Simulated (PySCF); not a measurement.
Spectra and structures to be paired. The calculation used TDDFT CAM-B3LYP/def2-SVPD, vertical, gas phase, core orbitals frozen in the response in PySCF. Geometries: GFN2-xTB; one conformer of each isolated species. Triplets are in the Tamm–Dancoff approximation. Ions are computed without counter-ions or solvent.

A. `COC(=O)C1=COC=C1`
B. `C[SiH2]C[SiH2]CCl`
C. `N#Cc1ccc2[n-]nnc2c1`
D. `CC#C[SiH2]C`
E. `C(#N)COCF`

Lowest singlet levels (six at most, fewer where fewer were computed) with oscillator strengths:

1. 6.09 eV (f 0.000); 6.32 eV (f 0.003 summed over 2 states); 7.17 eV (f 0.014); 7.18 eV (f 0.004); 7.91 eV (f 0.407); 8.15 eV (f 0.001) [of 8 roots; the last level is left out, as the window may have cut its degenerate partner]; T1 5.10 eV
2. 6.81 eV (f 0.018); 7.24 eV (f 0.002); 7.54 eV (f 0.017); 7.99 eV (f 0.023); 8.07 eV (f 0.009); 8.13 eV (f 0.037); T1 6.14 eV
3. 5.47 eV (f 0.000); 5.62 eV (f 0.082); 6.54 eV (f 0.010); 6.83 eV (f 0.003); 6.99 eV (f 0.614); 7.46 eV (f 0.066); T1 3.78 eV
4. 7.41 eV (f 0.001); 8.01 eV (f 0.008); 8.15 eV (f 0.003); 8.40 eV (f 0.001); 8.97 eV (f 0.005); 8.99 eV (f 0.010); T1 6.37 eV
5. 4.33 eV (f 0.062); 4.49 eV (f 0.002); 4.77 eV (f 0.057); 5.08 eV (f 0.000); 5.76 eV (f 0.002); 5.77 eV (f 0.596); T1 3.28 eV

**Question.** Which spectrum belongs to which structure?

**Answer.** 1 = D, 2 = B, 3 = A, 4 = E, 5 = C.
- A: S1 at 5.47 eV, HOMO-1→LUMO (88%); Löwdin shares by element: HOMO carbon 82% or more (atoms not listed hold the other 18%); LUMO carbon 55% or more, oxygen 14% or more (atoms not listed hold the other 30%); HOMO -8.39 and LUMO 0.13 eV; point group Cs, 1 of its 6 listed states under f = 0.0005.
- B: S1 at 6.81 eV, HOMO→LUMO+1 (41%), HOMO→LUMO (39%); Löwdin shares by element: HOMO chlorine 53%, carbon 20% or more, silicon 11% or more (atoms not listed hold the other 16%); LUMO silicon 22% or more, chlorine 19%, carbon 12% or more, hydrogen 9% or more (atoms not listed hold the other 38%); HOMO -9.34 and LUMO 1.03 eV.
- C: S1 at 4.33 eV, HOMO→LUMO (88%); Löwdin shares by element: HOMO nitrogen 40% or more, carbon 21% or more (atoms not listed hold the other 39%); LUMO carbon 34% or more, nitrogen 20% or more (atoms not listed hold the other 45%); HOMO -3.84 and LUMO 3.35 eV; point group Cs, 1 of its 6 listed states under f = 0.0005.
- D: S1 at 6.09 eV, HOMO→LUMO+2 (35%), HOMO-1→LUMO (25%), HOMO-1→LUMO+5 (14%); Löwdin shares by element: HOMO carbon 86%; LUMO carbon 36% or more, silicon 27% (atoms not listed hold the other 37%); HOMO -8.89 and LUMO 1.10 eV.
- E: S1 at 7.41 eV, HOMO-1→LUMO (56%), HOMO-1→LUMO+1 (14%), HOMO-3→LUMO (13%); Löwdin shares by element: HOMO oxygen 56%, carbon 11% or more, fluorine 8%, hydrogen 7% or more (atoms not listed hold the other 18%); LUMO carbon 39% or more, nitrogen 23%, oxygen 14% (atoms not listed hold the other 24%); HOMO -11.04 and LUMO 0.77 eV.

Time and hardware: 5 timed runs behind this (TDDFT CAM-B3LYP/def2-SVPD; inputs of 10 to 17 atoms) needed 20 s to 2.6 min of wall time each (median 56 s), on one thread of Arm Neoverse V1 or Arm Neoverse V2 (where recorded). Some hosts were shared, so the times are rough.
